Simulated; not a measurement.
Question: Cf2.5+, 95.5 electrons, occupied as [Rn] 5f8 7p1.5 (fractional occupations, a model configuration). Calculated with a radial shooting solver on a logarithmic mesh with Libxc functionals: Dirac Kohn-Sham, BLYP, spin-unpolarised, spherical densities, finite nucleus; open shells are shared between the two j in proportion to 2j + 1; Fermi nuclear charge, rms radius 5.84 fm (estimated from 0.836 A^(1/3) + 0.57 fm).

Spin-orbit splittings of the eigenvalues, e(l+1/2) - e(l-1/2), with zeta = 2 splitting/(2l+1) and mean radii in bohr:

shell  occ.  splitting (eV)  zeta (eV)  <r> j=l-1/2  <r> j=l+1/2
2p        6            5267       3511      0.04100      0.05208
3p        6            1234      822.3       0.1249       0.1448
3d       10               ?          ?       0.1244       0.1301
4p        6           331.8      221.2       0.2858       0.3240
4d       10           59.55      23.82       0.3182       0.3293
4f       14           16.32      4.664       0.3131       0.3184
5p        6           84.65      56.43       0.6082       0.6882
5d       10           12.67      5.067       0.7546       0.7818
5f        8           1.841     0.5260        1.076        1.103
6p        6           14.67      9.782        1.403        1.629
7p      1.5           2.401      1.600        3.400        3.829

Estimate the 3d splitting.

Answer: 240.7 eV (zeta = 96.27 eV).

Cost: the calculation behind this needed 0.22 s (wall time) on one thread (processor not recorded).
